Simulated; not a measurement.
H3GeN, SMILES `[NH2][GeH]` (charge 0, multiplicity 3).

Cartesian coordinates (Å):
```xyz
5

N     -0.6732     0.0985    -0.1455
Ge     0.9888    -0.3153     0.5463
H     -1.2111     0.7814     0.3710
H     -1.2632    -0.6877    -0.3827
H      2.1587     0.1230    -0.3890
```
Charge 0, spin multiplicity 3.

Task: Give the CASSCF energy and the corrected energy (10 orbitals frozen, Ge 3d correlated) for the program with frozen-core fic-MRCISD+Q@CASSCF(2e,2o)/cc-pVTZ // PBE0-D3(BJ)/def2-TZVP.

Result: 
```yaml
CASSCF energy: -2131.5663 Ha
corrected_energy: -2131.9683 Ha
weight_of_the_reference: 0.900
```
